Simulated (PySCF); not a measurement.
C₅H₆O₂, SMILES O=CCC1=COC1.

Coordinates come from a PBE0-D3(BJ)/def2-SVP optimisation. This is a generated structure with no PubChem entry under its InChIKey; it may be hypothetical. The values are those of a single conformer.

Two levels are set side by side: TDDFT-PBE/def2-SVPD (PySCF) and TDDFT-B3LYP/def2-SVPD (PySCF). Vertical, same geometry. The lowest singlet is HOMO→LUMO 97 % with PBE and HOMO→LUMO 66 %, HOMO−1→LUMO 31 % with the other functional; states are paired by order. Differences are taken from unrounded values.

```csv
quantity,TDDFT-PBE
lowest singlet excitation (eV),3.53
lowest triplet excitation (TDA) (eV),3.07
first bright state (f over 0.05) (eV),5.35
its oscillator strength,0.07
```

Task: These are the TDDFT-PBE values. What does TDDFT-B3LYP give? (The exact figures need the calculation; the answer reports its results.)

Result: 
```json
[
 {"quantity": "lowest singlet excitation (eV)", "TDDFT-B3LYP": "4.07", "TDDFT-PBE minus TDDFT-B3LYP": "-0.54"},
 {"quantity": "lowest triplet excitation (TDA) (eV)", "TDDFT-B3LYP": "3.46", "TDDFT-PBE minus TDDFT-B3LYP": "-0.39"},
 {"quantity": "first bright state (f over 0.05) (eV)", "TDDFT-B3LYP": "6.10", "TDDFT-PBE minus TDDFT-B3LYP": "-0.75"},
 {"quantity": "its oscillator strength", "TDDFT-B3LYP": "0.07", "TDDFT-PBE minus TDDFT-B3LYP": "0.00"}
]
```

Functionals without exact exchange tend to place singlet excitations lower, as here. Differences between two approximate levels are no errors against the true value.

Rough cost on one machine, each run with all the roots and properties that it gave: TDDFT-B3LYP against TDDFT-PBE about 4 times.
